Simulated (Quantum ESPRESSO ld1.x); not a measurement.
Cf VII, 92 electrons, occupied as [Rn] 5f6. Method: scalar-relativistic Kohn-Sham, revPBE, spin-unpolarised, spherical densities, point nucleus; computed with ld1.x of Quantum ESPRESSO 7.5.

Unscreened Slater integrals over Kohn-Sham orbitals (hartree). Empty in this configuration: 6d.

\begin{tabular}{lr}
integral & value \\ \hline
F0(5f,5f) & 0.89215 \\
F2(5f,5f) & 0.45388 \\
F4(5f,5f) & 0.30022 \\
F6(5f,5f) & 0.22186 \\
F0(5f,6p) & 0.69621 \\
F2(5f,6p) & 0.30670 \\
G2(5f,6p) & 0.17974 \\
G4(5f,6p) & 0.13831 \\
F0(5f,6s) & 0.78731 \\
G3(5f,6s) & 0.23492 \\
F0(5f,5d) & 1.0047 \\
F2(5f,5d) & 0.49624 \\
F4(5f,5d) & 0.32590 \\
G1(5f,5d) & 0.60274 \\
G3(5f,5d) & 0.37559 \\
G5(5f,5d) & 0.26935 \\
F0(5f,6d) & 0.57018 \\
F2(5f,6d) & 0.20353 \\
F4(5f,6d) & 0.11049 \\
G1(5f,6d) & 0.091829 \\
G3(5f,6d) & 0.078494 \\
G5(5f,6d) & 0.062292 \\
F0(6p,6p) & 0.61170 \\
F2(6p,6p) & 0.33815 \\
F0(6p,6s) & 0.65967 \\
G1(6p,6s) & 0.41358 \\
F0(6p,5d) & 0.73787 \\
F2(6p,5d) & 0.25717 \\
G1(6p,5d) & 0.073907 \\
G3(6p,5d) & 0.072232 \\
F0(6p,6d) & 0.52629 \\
F2(6p,6d) & 0.27031 \\
G1(6p,6d) & 0.30640 \\
G3(6p,6d) & 0.19605 \\
F0(6s,6s) & 0.72856 \\
F0(6s,5d) & 0.85141 \\
G2(6s,5d) & 0.14827 \\
F0(6s,6d) & 0.55124 \\
G2(6s,6d) & 0.16410 \\
F0(5d,5d) & 1.1768 \\
F2(5d,5d) & 0.62374 \\
F4(5d,5d) & 0.42644 \\
F0(5d,6d) & 0.59293 \\
F2(5d,6d) & 0.15799 \\
F4(5d,6d) & 0.072898 \\
G0(5d,6d) & 0.029938 \\
G2(5d,6d) & 0.039583 \\
G4(5d,6d) & 0.034422 \\
F0(6d,6d) & 0.47445 \\
F2(6d,6d) & 0.26039 \\
F4(6d,6d) & 0.17842 \\
\end{tabular}

Derived for the open shells (J is the average intra-shell exchange parameter used in DFT+U). 5f: F4/F2 = 0.661, F6/F2 = 0.489, J = (286 F2 + 195 F4 + 250 F6)/6435 = 0.03789 hartree.

The run behind this took 0.94 s of wall time on one thread of Intel Xeon at 2.6 GHz. The host was shared with other jobs, which can slow a run.
